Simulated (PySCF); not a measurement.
Al2Br4H2O2, neutral, multiplicity 1. Atoms are numbered in the order given.

```xyz
10

Al     0.0000     0.0000     1.4184
Al     0.0000     0.0000    -1.4184
O      1.1845     0.0000     0.0000
H      2.1479     0.0000     0.0000
Br     0.0000    -1.9479     2.5609
Br     0.0000     1.9479     2.5609
O     -1.1845     0.0000     0.0000
H     -2.1479     0.0000     0.0000
Br     0.0000    -1.9479    -2.5609
Br     0.0000     1.9479    -2.5609
```

The structure is a stationary point at B3LYP-D3(BJ)/def2-SVP. The geometry has at least one imaginary mode, so it is a saddle point at that level. The isomer is the one that the SMILES or the coordinates give; other isomers of the formula were not compared. The values are those of a single conformer.

The numbers are results of M06-2X/def2-SVP (PySCF), not measurements.

ESP charges are fitted to the potential on shells at 1.4 to 2.0 van der Waals radii. Atomic charges (e):

| atom | ESP fit | Löwdin | IAO | Mulliken | meta-Löwdin |
|---|---|---|---|---|---|
| Al1 | 0.37 | 0.15 | (withheld) | 0.89 | 0.90 |
| Al2 | 0.37 | 0.15 | (withheld) | 0.89 | 0.90 |
| O3 | -0.47 | -0.13 | (withheld) | -0.53 | -0.69 |
| H4 | 0.48 | 0.14 | (withheld) | 0.27 | 0.37 |
| Br5 | -0.19 | -0.08 | (withheld) | -0.31 | -0.29 |
| Br6 | -0.19 | -0.08 | (withheld) | -0.31 | -0.29 |
| O7 | -0.47 | -0.13 | (withheld) | -0.53 | -0.69 |
| H8 | 0.48 | 0.14 | (withheld) | 0.27 | 0.37 |
| Br9 | -0.19 | -0.08 | (withheld) | -0.31 | -0.29 |
| Br10 | -0.19 | -0.08 | (withheld) | -0.31 | -0.29 |

Q: What belongs in the gaps? (The exact figures need the calculation; the answer reports its results.)

A: 
- Al1, IAO: 0.95
- Al2, IAO: 0.95
- O3, IAO: -0.77
- H4, IAO: 0.40
- Br5, IAO: -0.29
- Br6, IAO: -0.29
- O7, IAO: -0.77
- H8, IAO: 0.40
- Br9, IAO: -0.29
- Br10, IAO: -0.29
